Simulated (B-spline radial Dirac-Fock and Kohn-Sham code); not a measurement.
Run log: Bh

ΔSCF core binding energies without Breit or QED terms, calculated with a radial atomic solver.

Input (task.json):

```json
{"items": [{"Z": 107, "q": 0, "cfg": [[1, 0, 2], [2, 0, 2], [2, 1, 6], [3, 0, 2], [3, 1, 6], [3, 2, 10], [4, 0, 2], [4, 1, 6], [4, 2, 10], [4, 3, 14], [5, 0, 2], [5, 1, 6], [5, 2, 10], [5, 3, 14], [6, 0, 2], [6, 1, 6], [6, 2, 5], [7, 0, 2]], "A": 270, "rrms": 5.9733, "do": "settings", "holes": ["K", "L3", "M5"],
  "settings": [{"rel": "dirac", "method": "hf", "nuc": "fermi", "radius_factor": 1.0, "rmax": 45.0, "h": 0.3, "order": 9, "points": 10, "c_factor": 1.0, "maxit": 60, "damp": 0.5, "ndamp": 3, "tol": 1e-08}]}]}
```

Command: `python xray2_run.py task.json out`

Ground-state iterations:

```
iter   energy (Ha)        error
   1   -41764.05447241  7.04e+00
   2   -41768.54081824  4.42e-01
   3   -41769.89646218  1.45e-01
   4   -41769.92398174  6.31e-02
   5   -41769.92712902  1.10e-02
   6   -41769.92740804  1.67e-03
   7   -41769.92742246  3.40e-04
   8   -41769.92742365  6.90e-05
   9   -41769.92742378  2.89e-05
  10   -41769.92742380  3.08e-06
  11   -41769.92742380  8.25e-07
```

The ground state converged in 11 iterations, with total energy -41769.92742 Ha, virial ratio 1.73570 and highest orbital energy -7.86 eV. ΔSCF binding energies: K (1s) 170115.0 eV, L3 (2p3/2) 24553.4 eV, M5 (3d5/2) 5453.1 eV.
